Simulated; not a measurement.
Compare A (`[SiH3]B1C[SiH]1[SiH3]`) with its isomer B (`B[SiH]1C[SiH2][SiH2]1`).

Computed with an electronic-structure code on PBE0-D4/def2-TZVP structures; ΔE is electronic, products minus reactants. CBS: MP2 limit from def2 TZ/QZ plus the TZ coupled-cluster correction, frozen cores. DFT in def2-TZVPP. B3LYP here is the variant with VWN-RPA as its local correlation; programs differ in this.

(1) Which isomer does CCSD(T)/CBS put lower? Give the gap. (Estimate.)

(2) Give E(B) − E(A) in kJ/mol with HF/def2-TZVPP, B2PLYP, B3LYP, ωB97M-V, CCSD/def2-TZVPP, PBE-D4, r2SCAN-D4. (Best estimate.)

Largest T1 diagnostic: 0.015.

## Answers

(1) The calculation gave: B, by 114.8 kJ/mol.

(2) Computed: HF/def2-TZVPP -67.0, B2PLYP -105.0, B3LYP -96.9, ωB97M-V -121.9, CCSD/def2-TZVPP -106.1, PBE-D4 -130.5, r2SCAN-D4 -125.1. None reverses the order clearly.

The D4 term adds −11.5 kJ/mol with B3LYP and −5.7 kJ/mol with PBE0; it sums over pairs of atoms, weighted by their polarisabilities, and B3LYP, whose exchange is more repulsive, gets the larger term. In def2-TZVPP, CCSD(T) changes the Hartree–Fock value by −44.5 kJ/mol (the triples alone add −5.5 kJ/mol) and MP2 changes it by −55.1 kJ/mol.

Wall times of runs on species here (14 atoms): PBE-D4/def2-TZVPP single point (2 runs), 3.2 to 3.4 s each; r2SCAN-D4/def2-TZVPP single point (2 runs), 6 to 6.5 s each; wB97M-V/def2-TZVPP single point (2 runs), 16 s each; CCSD(T)/def2-TZVPP single point (2 runs), 12 to 13 min each. They ran on 4 threads of Arm Neoverse V2. The hosts were shared, and the program was a development build.
